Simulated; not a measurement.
`CN1C=CC(=C/C=C/c2scc[s+]2)C=C1` was relaxed with PBE-D4 (def2-SVP) in these states: charge +1 singlet, neutral doublet. The geometries follow in no particular order.

A:

| atom | x (Å) | y (Å) | z (Å) |
| --- | --- | --- | --- |
| C1 | -1.872 | 4.247 | 2.505 |
| N2 | -1.636 | 2.976 | 1.852 |
| C3 | -0.342 | 2.532 | 1.606 |
| C4 | -0.085 | 1.398 | 0.886 |
| C5 | -1.151 | 0.591 | 0.320 |
| C6 | -0.945 | -0.595 | -0.419 |
| C7 | 0.280 | -1.195 | -0.738 |
| C8 | 0.412 | -2.396 | -1.476 |
| C9 | 1.603 | -3.020 | -1.811 |
| S10 | 3.202 | -2.383 | -1.353 |
| C11 | 4.115 | -3.675 | -2.108 |
| C12 | 3.421 | -4.655 | -2.734 |
| S13 | 1.675 | -4.535 | -2.735 |
| C14 | -2.475 | 1.103 | 0.584 |
| C15 | -2.691 | 2.245 | 1.309 |
| H16 | -1.863 | 5.103 | 1.790 |
| H17 | -2.855 | 4.233 | 3.014 |
| H18 | -1.094 | 4.430 | 3.273 |
| H19 | 0.459 | 3.150 | 2.036 |
| H20 | 0.965 | 1.104 | 0.752 |
| H21 | -1.858 | -1.103 | -0.779 |
| H22 | 1.212 | -0.711 | -0.393 |
| H23 | -0.515 | -2.889 | -1.818 |
| H24 | 5.211 | -3.635 | -2.033 |
| H25 | 3.873 | -5.519 | -3.239 |
| H26 | -3.351 | 0.560 | 0.197 |
| H27 | -3.697 | 2.639 | 1.511 |

B:

Cartesian coordinates in Å:
```
C 4.6307 2.3291 -0.9479
N 3.4797 1.5580 -0.4646
C 2.3065 1.5448 -1.1755
C 1.1922 0.8739 -0.7241
C 1.2099 0.1558 0.5178
C 0.1070 -0.5720 1.0503
C -1.1494 -0.7009 0.4676
C -2.2050 -1.4443 1.0296
C -3.4759 -1.5887 0.4677
S -3.9910 -0.8515 -1.0365
C -5.6091 -1.5012 -1.0168
C -5.9428 -2.2879 0.0374
S -4.7114 -2.5544 1.2401
C 2.4542 0.2038 1.2279
C 3.5401 0.8910 0.7316
H 4.5684 3.3807 -0.6006
H 5.5648 1.8770 -0.5682
H 4.6522 2.3122 -2.0529
H 2.3130 2.0984 -2.1250
H 0.2913 0.9017 -1.3516
H 0.2783 -1.0808 2.0133
H -1.3424 -0.1952 -0.4958
H -2.0259 -1.9604 1.9873
H -6.2748 -1.2408 -1.8518
H -6.9216 -2.7648 0.1886
H 2.5601 -0.3195 2.1888
H 4.5011 0.9362 1.2630
```

Judge from the bond lengths which geometry belongs to which state (an estimate).

A is the neutral doublet (C9–S10 1.781 Å, C9–S13 1.776 Å, N2–C15 1.394 Å); B is the charge +1 singlet (C9–S10 1.753 Å, C9–S13 1.748 Å, N2–C15 1.371 Å).

Run times: of two timed runs behind this (PBE-D4/def2-SVP relaxation; inputs of 27 atoms), the shorter needed 25 s of wall time and the longer 37 s, on 4 threads of Intel Xeon at 2.7 GHz. Launch command: `dft run in.yaml --threads 4 --pin off --events-out ev --progress --plain --max-ram 9574MiB`. The hosts were shared, so the times are rough. The program was a development build.
